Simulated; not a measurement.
Reactions of H₆OSi₂Te (`O[SiH]([SiH3])[TeH]`).

Calculated with an electronic-structure code (gas phase, PBE0-D4/def2-TZVP geometries, no zero-point term in ΔE). CBS: MP2 limit from def2 TZ/QZ plus the TZ coupled-cluster correction, frozen cores. This one scheme is used for every species. Elements past krypton have def2 core potentials. For Se, Te outer-core shells are correlated without core-valence functions, which leaves a few kJ/mol of doubt a bond. Scalar relativity is left out up to krypton. One conformer a species, not always the lowest.

Problem. Order these by ΔE at CCSD(T)/CBS, lowest first. (An estimate is asked.)
A. `O[SiH]([SiH3])[TeH]` + `C=[Se]` → `[Se]=C[TeH]` + `O[SiH2][SiH3]`
B. `O[SiH]([SiH3])[TeH]` + `N[SiH2][SiH2]Cl` → `[SiH3]N[SiH2][SiH2]Cl` + `O[SiH2][TeH]`
C. `O[SiH]([SiH3])[TeH]` + `C#CF` → `C#C[TeH]` + `O[SiH](F)[SiH3]`
D. `O[SiH]([SiH3])[TeH]` + `C=C[SiH](O)O` → `C=C[Si](O)(O)[SiH3]` + `O[SiH2][TeH]`
E. `O[SiH]([SiH3])[TeH]` + `CCC` → `CCC[TeH]` + `O[SiH2][SiH3]`
F. `O[SiH]([SiH3])[TeH]` + `NCF` → `NC(F)[TeH]` + `O[SiH2][SiH3]`

Solution. C (-196.4 kJ/mol), B (-50.2 kJ/mol), D (+12.8 kJ/mol), A (+81.3 kJ/mol), E (+109.3 kJ/mol), F (+135.1 kJ/mol).

Largest T1 diagnostic: 0.015, for `[Se]=C[TeH]`.

Wall times of runs on species here: PBE0-D4/def2-TZVP vibrational analysis (14 runs), 11 s to 5 min each. They ran on 2 to 4 threads of various AMD EPYC and Arm Neoverse processors (where recorded). Some shared hosts; development build.
